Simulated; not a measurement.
Values are calculated unless marked as measured or tabulated.
Species: Cd III. Configuration: [Kr] 4d10 (the NIST ground configuration). Code: a radial shooting solver on a logarithmic mesh with Libxc functionals. Model: Dirac Kohn-Sham, PBE, spin-unpolarised, spherical densities, finite nucleus; Fermi nuclear charge, rms radius 4.6087 fm.

Radial electron density D(r) = 4 pi r^2 rho(r):

| r (bohr) | D(r) (e/bohr) |
|---|---|
| 0.001046 | 1.468 |
| 0.001395 | 2.434 |
| 0.001861 | 3.993 |
| 0.002502 | 6.537 |
| 0.003337 | 10.35 |
| 0.004451 | 15.95 |
| 0.005936 | 23.72 |
| 0.007917 | 33.66 |
| 0.01064 | 45.22 |
| 0.0142 | 55.53 |
| 0.01894 | 61.66 |
| 0.02526 | 61.21 |
| 0.03368 | 56.03 |
| 0.04493 | 53.72 |
| 0.0604 | 62.07 |
| 0.08056 | 75.26 |
| 0.1075 | 75.89 |
| 0.1433 | 60.57 |
| 0.1911 | 53.13 |
| 0.257 | 62.17 |
| 0.3428 | 55.89 |
| 0.4572 | 29.99 |
| 0.6097 | 17.85 |
| 0.8132 | 20.43 |
| 1.093 | 16.51 |
| 1.458 | 8.041 |
| 1.945 | 2.653 |
| 2.594 | 0.5988 |
| 3.46 | 0.07894 |
| 4.652 | 0.004137 |

D(r) has 4 maxima, at r = 0.0213, 0.0945, 0.281, 0.846 bohr, and minima at 0.0425, 0.182, 0.620 bohr, inside which lie 2.05, 11.14, 29.01 electrons.

Time and hardware: the calculation behind this took 0.16 s on one thread of Arm Neoverse N1. The host was shared, so the time is rough.
